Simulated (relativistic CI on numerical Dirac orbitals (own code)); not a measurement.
# Line list: Electric-dipole lines, Ac⁴⁰⁺

Calculated at this level of theory: Dirac-Coulomb-Breit CI, KLI orbitals optimised for each configuration, model QED (radiative potential, 1s self-energy scaled to tabulated hydrogen-like ionisation energies), unscaled Slater integrals (own radial code, finite nucleus).

Configurations in the expansion (outside the closed core [Ar] 3d10): 4s2 4p6 4d10 4f3, 4s2 4p6 4d9 4f4, 4s2 4p6 4d10 4f2 5s, 4s2 4p5 4d10 4f4, 4s2 4p6 4d10 4f2 5p, 4s2 4p6 4d10 4f 5s2, 4s 4p6 4d10 4f4, 4s2 4p6 4d10 4f 5s 5p, 4s2 4p6 4d10 4f2 5d, 4s2 4p6 4d9 4f3 5s, 4s2 4p6 4d9 4f2 5s2, 4s2 4p6 4d10 4f2 6s, 4s 4p6 4d10 4f2 5s2. Levels of other configurations are missing.

```tsv
λ vac (nm)	Lower	Upper	A (s⁻¹)	log gf	S velocity/length
3.9720	4s2 4p6 4d10 4f3 4I°_9/2 [1]	4s2 4p6 4d9 4f4 2G_9/2 [199]	3.01e+10	-1.15	0.74
3.9760	4s2 4p6 4d10 4f3 4I°_9/2 [1]	4s2 4p6 4d9 4f4 4H_7/2 [197]	2.09e+10	-1.40	0.68
3.9776	4s2 4p6 4d10 4f3 4I°_9/2 [1]	4s2 4p6 4d9 4f4 4G_9/2 [194]	6.94e+09	-1.78	0.77
3.9864	4s2 4p6 4d10 4f3 4I°_9/2 [1]	4s2 4p6 4d9 4f4 4I_9/2 [189]	2.33e+11	-0.26	0.72
3.9911	4s2 4p6 4d10 4f3 4I°_9/2 [1]	4s2 4p6 4d9 4f4 4G_9/2 [180]	7.86e+10	-0.73	0.72
3.9982	4s2 4p6 4d10 4f3 4I°_9/2 [1]	4s2 4p6 4d9 4f4 4D_7/2 [174]	1.25e+10	-1.62	0.65
4.0111	4s2 4p6 4d10 4f3 4I°_9/2 [1]	4s2 4p6 4d9 4f4 4H_7/2 [167]	9.32e+10	-0.75	0.64
4.0134	4s2 4p6 4d10 4f3 4I°_9/2 [1]	4s2 4p6 4d9 4f4 4G_7/2 [163]	1.08e+11	-0.68	0.64
4.0218	4s2 4p6 4d10 4f3 4I°_9/2 [1]	4s2 4p6 4d9 4f4 2G_9/2 [159]	1.01e+10	-1.61	0.67
4.0489	4s2 4p6 4d10 4f3 4I°_9/2 [1]	4s2 4p6 4d9 4f4 4F_7/2 [137]	1.49e+10	-1.53	0.65
4.0692	4s2 4p6 4d10 4f3 4F°_3/2 [2]	4s2 4p6 4d9 4f4 4D_3/2 [195]	2.02e+10	-1.70	0.73
4.0799	4s2 4p6 4d10 4f3 4F°_3/2 [2]	4s2 4p6 4d9 4f4 4F_3/2 [187]	4.26e+10	-1.37	0.68
4.0987	4s2 4p6 4d10 4f3 4I°_9/2 [1]	4s2 4p6 4d9 4f4 4I_9/2 [113]	1.31e+10	-1.48	0.68
4.1019	4s2 4p6 4d10 4f3 4I°_11/2 [3]	4s2 4p6 4d9 4f4 4H_13/2 [200]	9.80e+09	-1.46	0.78
4.1101	4s2 4p6 4d10 4f3 4I°_11/2 [3]	4s2 4p6 4d9 4f4 4G_9/2 [194]	1.09e+10	-1.56	0.63
4.1407	4s2 4p6 4d10 4f3 4G°_5/2 [4]	4s2 4p6 4d9 4f4 4G_7/2 [181]	1.10e+10	-1.65	0.71
4.2042	4s2 4p6 4d10 4f3 2G°_7/2 [9]	4s2 4p6 4d9 4f4 4G_9/2 [194]	1.27e+10	-1.47	0.79
4.2194	4s2 4p6 4d10 4f3 2G°_7/2 [9]	4s2 4p6 4d9 4f4 4G_9/2 [180]	1.19e+10	-1.50	0.79
4.2268	4s2 4p6 4d10 4f3 2G°_9/2 [5]	4s2 4p6 4d9 4f4 4K_11/2 [147]	9.10e+09	-1.53	0.72
4.2483	4s2 4p6 4d10 4f3 2K°_15/2 [10]	4s2 4p6 4d9 4f4 4K_17/2 [183]	7.93e+09	-1.41	0.79
```

Terms are leading LS components. Brackets give the number of a level in order of energy, since labels repeat. The list gives strong lines, with weight on those to low levels, among the lowest 200 of 2977 levels, so that lines to higher ones, which can be the strongest, are missing. Levels whose partners in the same complex of configurations lie outside the list can be far off, and so can their lines. Rates are taken at the computed energies, electric ones in the length gauge. A velocity-to-length ratio far from 1 marks an uncertain rate.

At this charge energies of transitions that change n are usually good to better than 1 %, and those within a shell (Δn = 0) to a few per cent. Terms inside the open d or f shell come out 10 to 20 % too wide with unscaled integrals.

LS names give the leading component of a level, which can be under half, so a name can repeat, a term be missing and a line seem to break the LS rules.

The calculation behind this needed 2.5 s of wall time on one thread (processor not recorded).
